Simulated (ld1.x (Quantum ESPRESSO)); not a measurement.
Results of a calculation; reference values are marked as such.
Hardness and transferability of assorted potentials

Generated with ld1.x 7.5 (TM, RRKJ, ultrasoft, PAW), atompaw 4.2 or ONCVPSP 4.0.1. The cutoff is in Ry: for ld1.x and atompaw files where the sum of valence levels is converged to 10 mRy in a Bessel basis, for ONCV files where the hardest occupied wave has 1 mHa per electron of residual kinetic energy. The error is the largest all-electron minus pseudo excitation energy over each file’s own test configurations (ionisations up to +4, promotions, holes and added fractions of an electron), all of which were solved. The labels leave out finer settings (local radius, basis sizes, second energies), which also bear on the numbers. Spin-polarised tests are not counted. The rows are a selection from randomly drawn settings: files with unsolved tests, undetermined cutoffs or missed reference levels are left out.

A true bound ghost makes a file unfit for plane-wave use even where its test errors are small: the radial tests pick states by their node count and pass the ghost by.

| element | potential | cutoff (Ry) | largest error (meV) | bound ghosts |
| --- | --- | --- | --- | --- |
| He | TM, PBE, scalar-relativistic, rc 0.50/0.50 (sp), local s, core correction no, reference 1s1.5 | 160 | +0.7 | none |
| He | TM, LDA (PZ), scalar-relativistic, rc 0.65/0.55 (sp), local smoothed, core correction no, reference 1s2 | 120 | +7.5 | none |
| Be | RRKJ, BLYP, non-relativistic, rc 2.20/4.20 (sp), local p, core correction yes, reference 2s2 2p0 | 12 | -188 | none |
| Ga | PAW, PBE, scalar-relativistic, rc 1.60/1.45/0.90/1.30 (spdf), local smoothed, core correction yes, reference 3p6 3d10 4s2 4p1 | 200 | -93 | s |
| Sm | TM, PBE, scalar-relativistic, rc 3.60/3.65/2.75 (spd), local p, core correction yes, reference 5d1 6s1 6p0 | 15 | -79 | none |
| Pb | TM, revPBE, scalar-relativistic, rc 1.80/1.95 (sp), local s, core correction no, reference 6s2 6p0 | 25 | +859 | none |

Q: Fill in the row for Co: RRKJ, LDA (PZ), fully relativistic, rc 1.95/2.05/1.40/2.20 (spdf), local smoothed, core correction no, reference 3d7 4s1.75 4p0.

A: cutoff 90 Ry, largest error -160 meV, bound ghosts: none.

Q: Fill in the row for Po: TM, PBE, scalar-relativistic, rc 1.80/2.00/2.00 (spd), local s, core correction yes, reference 6s2 6p4.

A: cutoff 30 Ry, largest error -174 meV, bound ghosts: d.

Timing: 8 timed runs behind this needed 0.37 to 2.7 s of wall time each (median 1.3 s), on one thread (processor not recorded).
